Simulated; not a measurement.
Values are calculated unless marked as measured or tabulated.
All-electron atom: Pr V in [Xe] 4f1. Level of theory: Dirac Kohn-Sham, PBE, spin-unpolarised, spherical densities, finite nucleus; open shells fill j = l - 1/2 first; Fermi nuclear charge, rms radius 4.8919 fm (a radial shooting solver on a logarithmic mesh with Libxc functionals).

Normalised radial functions P(r) = r R(r) (large component), r in bohr:

r	5p3/2
0.001952	0.0019
0.002562	0.0031
0.003389	0.0053
0.004449	0.0087
0.005886	0.0144
0.007788	0.0235
0.01022	0.0372
0.01353	0.0581
0.01775	0.0869
0.02349	0.1255
0.03083	0.1689
0.0408	0.2096
0.05398	0.2259
0.07085	0.1905
0.09375	0.0773
0.1231	-0.0992
0.1628	-0.2768
0.2137	-0.3196
0.2828	-0.1276
0.3741	0.2356
0.4911	0.4837
0.6498	0.3439
0.8529	-0.1630
1.128	-0.7151
1.481	-0.9271
1.96	-0.7343
2.593	-0.3734
3.404	-0.1224
4.504	-0.0213

5p3/2: eigenvalue -60.240 eV, 3 radial nodes at r = 0.107, 0.314, 0.790 bohr, <r> = 1.63 bohr, 90 % of the charge inside 2.34 bohr.

The run behind this took 0.13 s of wall time on one thread (processor not recorded).
